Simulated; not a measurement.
`[F][In]([Cl])[SeH]` and `[CH3][In]([Cl])[SeH]` differ in one atom or group.

PBE0-D4/def2-TZVP geometries, multiplicity 1. Each molecule was computed in one conformer, which needn't be the lowest.

Elements past krypton have def2 core potentials. Scalar relativity is left out up to krypton. Spin–orbit coupling is left out; it splits and shifts lone-pair levels of the heavy atoms by tenths of an eV.

```tsv
property	`[F][In]([Cl])[SeH]`
zero-point energy (PBE0-D4/def2-TZVP) / kJ/mol	28.6
HOMO energy (B3LYP/def2-TZVPP) / eV	-7.78
size of the dipole moment (B3LYP/def2-TZVPP) / D	2.48
ideal-gas entropy at 298 K and 1 bar (rigid rotor, harmonic PBE0-D4/def2-TZVP) / J/(mol·K)	369
HOMO energy (PBE0/def2-TZVPP) / eV	-8.02
size of the dipole moment (ωB97M-V/def2-TZVPP) / D	2.35
```

Q: Give the same properties after the change, and the shifts. (Best estimate.)

A: The calculation gave: 
```csv
property,`[CH3][In]([Cl])[SeH]`,shift
zero-point energy (PBE0-D4/def2-TZVP) / kJ/mol,117.5,88.9
HOMO energy (B3LYP/def2-TZVPP) / eV,-7.08,0.70
size of the dipole moment (B3LYP/def2-TZVPP) / D,2.71,0.23
"ideal-gas entropy at 298 K and 1 bar (rigid rotor, harmonic PBE0-D4/def2-TZVP) / J/(mol·K)",399,30
HOMO energy (PBE0/def2-TZVPP) / eV,-7.32,0.70
size of the dipole moment (ωB97M-V/def2-TZVPP) / D,2.67,0.32
```

With PBE0 the HOMO rises by 0.70 eV and the LUMO rises by 1.23 eV, so the gap widens by about 0.53 eV. PBE moves the HOMO by 0.65 eV and ωB97M-V by 0.70 eV. The zero-point energy changes by 88.9 kJ/mol with +9 modes. Dipoles are sizes alone; their direction can turn. Modes under 60 cm⁻¹, often nearly free rotors, make the harmonic entropy too high.

B3LYP here is the variant with VWN-RPA as its local correlation; programs differ in this.

Wall times of runs on species here (5 to 8 atoms): PBE0-D4/def2-TZVPP single point (2 runs), 2.1 to 4 s each; B97M-V/def2-TZVPP single point (2 runs), 4.9 to 11 s each; wB97M-V/def2-TZVPP single point (2 runs), 8.5 to 14 s each; PBE0-D4/def2-TZVP relaxation (2 runs), 17 to 37 s each; PBE0-D4/def2-TZVP vibrational analysis (2 runs), 61 s to 2.4 min each. They ran on 4 threads of Arm Neoverse V1 (where recorded). Some hosts were shared, so the times are rough. The program was a development build.
